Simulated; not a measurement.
The gradient vanishes at this geometry of [AlH3]+.

```xyz
4

Al     0.1082     0.3265     0.3287
H      0.7009    -0.6860     1.3437
H     -0.4204     1.5326    -0.4914
H     -0.3886    -1.1733    -1.1810
```
Charge +1, spin multiplicity 2.

Q: Minimum or saddle, according to frozen-core MP2/cc-pVDZ, unrestricted?

A: Minimum. Harmonic wavenumbers (cm⁻¹): 321, 498, 575, 632, 2052, 2137. At this point <S²> of the reference = 0.75.
